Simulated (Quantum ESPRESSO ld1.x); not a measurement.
Question: Lr IV, configuration [Hg] 5f14 6p(up 3, down 3) (the NIST ground configuration). All-electron calculation, scalar-relativistic Kohn-Sham, LDA (Slater exchange, Perdew-Zunger correlation), spin-polarised, spherical densities, point nucleus, Perdew-Zunger self-interaction correction. Program: ld1.x of Quantum ESPRESSO 7.5. Some entries of the table are withheld. Estimate them.

| orbital | occ. | eigenvalue (eV) | <1/r> (bohr^-1) |
|---|---|---|---|
| 1s | 2 | -155221 | 154.7 |
| 2s | 2 | -30393.5 | 36.43 |
| 2p | 6 | -24072.8 | (1) |
| 3s | 2 | -7976.88 | 13.21 |
| 3p | 6 | -6258.20 | 10.89 |
| 3d | 10 | -5056.18 | 9.957 |
| 4s | 2 | (2) | 5.785 |
| 4p | 6 | -1632.00 | 4.885 |
| 4d | 10 | -1168.80 | 4.400 |
| 4f | 14 | -713.151 | 4.063 |
| 5s | 2 | -541.928 | 2.700 |
| 5p | 6 | -359.277 | 2.262 |
| 5d | 10 | -196.450 | 1.904 |
| 6s | 2 | -104.682 | (3) |
| 6p | 6 | -61.5204 | (4) |
| 5f | 14 | -47.2958 | 1.355 |

Answer: 
(1) 2p <1/r> (bohr^-1): 28.00
(2) 4s eigenvalue (eV): -2191.66
(3) 6s <1/r> (bohr^-1): 1.143
(4) 6p <1/r> (bohr^-1): 0.8690

Timing: the calculation behind this took 4.3 s on one thread (processor not recorded).
